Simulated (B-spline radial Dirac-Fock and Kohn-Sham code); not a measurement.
## Compton profile of Fr⁷⁶⁺

System: Fr⁷⁶⁺ in the configuration [Ne] 3s1.

The computed values come from a radial finite-basis atomic code: the impulse approximation on Dirac-Fock densities. pz is in atomic units of momentum; subshell profiles are per electron, for a selection of subshells; open shells are spread over both j values by their weights.

```
 pz   J total   J 2p1/2   J 2p3/2   J 3s1/2
  0    0.2194    0.0137    0.0159    0.0557
0.8    0.2188    0.0137    0.0159    0.0551
  1    0.2184    0.0137    0.0159    0.0548
1.2    0.2179    0.0137    0.0159    0.0544
1.4    0.2174    0.0137    0.0159    0.0540
1.6    0.2167    0.0137    0.0159    0.0535
1.8    0.2160    0.0137    0.0159    0.0529
  2    0.2153    0.0137    0.0159    0.0523
2.5    0.2130    0.0137    0.0159    0.0505
  3    0.2103    0.0137    0.0159    0.0483
  4    0.2040    0.0137    0.0159    0.0433
  5    0.1966    0.0137    0.0158    0.0377
  7    0.1806    0.0137    0.0158    0.0261
 10    0.1582    0.0135    0.0155    0.0129
 15    0.1306    0.0128    0.0143   0.00553
 20    0.1074    0.0114    0.0122   0.00520
 30   0.06395   0.00778   0.00731   0.00239
 40   0.03632   0.00456   0.00368  0.000529
 60   0.01407   0.00137  0.000818  0.000181
100  0.003587  0.000162  5.76e-05  8.95e-05
```

J(0) = 0.2194. The 2p3/2 subshell gives the largest part, 29 %.

Mean momentum ⟨p⟩ by subshell (a.u.): 1s1/2 100, 2s1/2 36.4, 2p1/2 47.2, 2p3/2 39.4, 3s1/2 20.3.
